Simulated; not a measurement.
Question: Charge is removed step by step from the 1s level of neutral helium, starting from [He]. Calculated with a radial shooting solver on a logarithmic mesh with Libxc functionals: scalar-relativistic Kohn-Sham, r2SCAN, spin-unpolarised, spherical densities, finite nucleus; meta-GGA in the generalised Kohn-Sham scheme; Gaussian nuclear charge, rms radius 1.6755 fm. At the starting occupation the eigenvalue is -16.537 eV. Estimate the energy to remove one whole electron from this level, the eigenvalue at the end, and how far E(n) bends from a straight line.

Answer: Delta-SCF 27.628 eV; final eigenvalue -39.552 eV; the deviation from the straight line is -2.887 eV at 0.5 electron removed, the largest on the grid computed. Slater's transition state (half an electron removed) gives 27.417 eV. Integrating minus the eigenvalue over the occupation (Janak's theorem) gives 27.628 eV. In this scalar-relativistic scheme the density is built from large components alone, so the theorem holds only approximately. The mean slope of the eigenvalue, de/dn, is 23.0 eV per electron. Ionisation energy of He in the NIST Atomic Spectra Database: 24.587 eV (measured).

Beside tabulated values, note that spin-unpolarised runs miss the spin-polarisation part of the exchange energy of open shells.

Timing: 11 timed runs behind this took 0.04 to 0.05 s of wall time each (median 0.04 s), on one thread (processor not recorded).
